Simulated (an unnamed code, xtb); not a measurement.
# C2H3BF2O2: which of two structures lies lower

We compare X, a singlet given by its coordinates, with Y, `O=CCOB(F)F`, a singlet. Both are isolated molecules in the gas phase, relaxed with PBE0-D3(BJ)/def2-SVP; the shapes shown needn't be the lowest conformers.

X (Å):

```yaml
atoms:
  - { symbol: C, position_ang: [-0.7595, 1.3814, 0.4687] }
  - { symbol: C, position_ang: [0.4894, 0.3673, -1.1071] }
  - { symbol: B, position_ang: [-0.3565, -0.8003, -0.3410] }
  - { symbol: F, position_ang: [0.3598, -1.6376, 0.4483] }
  - { symbol: F, position_ang: [-1.3419, -1.3933, -1.0583] }
  - { symbol: O, position_ang: [-1.1419, 0.2349, 0.7140] }
  - { symbol: O, position_ang: [0.0953, 1.6255, -0.4572] }
  - { symbol: H, position_ang: [-1.1281, 2.2543, 1.0270] }
  - { symbol: H, position_ang: [1.5791, 0.2982, -0.9914] }
  - { symbol: H, position_ang: [0.2462, 0.4899, -2.1708] }
```

Close contacts (Å): C1–O6 1.23, C1–O7 1.28, C2–B3 1.63, C2–O7 1.47, B3–F4 1.36, B3–F5 1.36, B3–O6 1.67, C1–H8 1.10, C2–H9 1.10, C2–H10 1.10.

Y (Å):

```yaml
atoms:
  - { symbol: C, position_ang: [-0.2883, 0.5946, -0.4068] }
  - { symbol: C, position_ang: [-0.6263, -0.3413, -1.5418] }
  - { symbol: B, position_ang: [-2.6687, 0.7529, -2.0376] }
  - { symbol: F, position_ang: [-3.2632, 0.2859, -0.9494] }
  - { symbol: F, position_ang: [-3.3137, 1.6132, -2.7963] }
  - { symbol: O, position_ang: [-0.8456, 1.6472, -0.2596] }
  - { symbol: O, position_ang: [-1.4754, 0.2729, -2.4543] }
  - { symbol: H, position_ang: [0.5067, 0.2408, 0.2958] }
  - { symbol: H, position_ang: [0.3039, -0.6365, -2.0560] }
  - { symbol: H, position_ang: [-1.0547, -1.2645, -1.1031] }
```

Quicker runs give these differences E(Y) − E(X): GFN2-xTB −1.6 kcal/mol; HF/STO-3G −4.7 kcal/mol (at GFN2-xTB geometries); r2SCAN-D4/def2-SVP −6.4 kcal/mol (at GFN2-xTB geometries).

Problem. Estimate E(Y) − E(X) at the level CCSD(T)/def2-SVP + ΔMP2/def2-TZVPP.

Solution. Calculated at CCSD(T)/def2-SVP + ΔMP2/def2-TZVPP: E(Y) − E(X) = −9.3 kcal/mol, so structure Y lies lower.

The same difference at several levels:

```json
{"level": "GFN2-xTB", "geometry": "GFN2-xTB", "E(Y) − E(X) (kcal/mol)": "−1.6", "departure from the last row (kcal/mol)": "+7.7", "job, with rough time for the two": "optimisation"}
{"level": "HF/STO-3G", "geometry": "GFN2-xTB", "E(Y) − E(X) (kcal/mol)": "−4.7", "departure from the last row (kcal/mol)": "+4.6", "job, with rough time for the two": "single point, 0.76 s"}
{"level": "r2SCAN-D4/def2-SVP", "geometry": "GFN2-xTB", "E(Y) − E(X) (kcal/mol)": "−6.4", "departure from the last row (kcal/mol)": "+2.9", "job, with rough time for the two": "single point, 4.9 s"}
{"level": "PBE0-D3(BJ)/def2-SVP", "geometry": "PBE0-D3(BJ)/def2-SVP", "E(Y) − E(X) (kcal/mol)": "−6.4", "departure from the last row (kcal/mol)": "+2.9", "job, with rough time for the two": "optimisation, 81 s"}
{"level": "HF/def2-SVP", "geometry": "PBE0-D3(BJ)/def2-SVP", "E(Y) − E(X) (kcal/mol)": "−14.5", "departure from the last row (kcal/mol)": "−5.3", "job, with rough time for the two": "part of the CCSD(T) run"}
{"level": "MP2/def2-SVP", "geometry": "PBE0-D3(BJ)/def2-SVP", "E(Y) − E(X) (kcal/mol)": "−11.4", "departure from the last row (kcal/mol)": "−2.1", "job, with rough time for the two": "part of the CCSD(T) run"}
{"level": "CCSD(T)/def2-SVP", "geometry": "PBE0-D3(BJ)/def2-SVP", "E(Y) − E(X) (kcal/mol)": "−11.2", "departure from the last row (kcal/mol)": "−1.9", "job, with rough time for the two": "single point"}
{"level": "CCSD(T)/def2-SVP + ΔMP2/def2-TZVPP", "geometry": "PBE0-D3(BJ)/def2-SVP", "E(Y) − E(X) (kcal/mol)": "−9.3", "departure from the last row (kcal/mol)": "", "job, with rough time for the two": "single point, 85 s"}
```

The levels shown agree on the order. The largest departure from CCSD(T)/def2-SVP + ΔMP2/def2-TZVPP is that of GFN2-xTB, 7.7 kcal/mol. The last row adds to CCSD(T) the change of the MP2 difference between the two basis sets, here +1.9 kcal/mol.

With thermal terms from frequencies at re-optimised GFN2-xTB minima (ideal gas, soft modes damped towards free rotors, one conformer each, 298.15 K, 1 atm): on the last row, ΔE + ΔZPE = −10.2, ΔH = −9.6, ΔG = −11.3 kcal/mol.

The correlated steps freeze 7 core orbitals. Programs: unnamed code, xtb 6.7.1; the last row on 2 threads of Intel(R) Xeon(R) Processor @ 2.70GHz on a shared host.
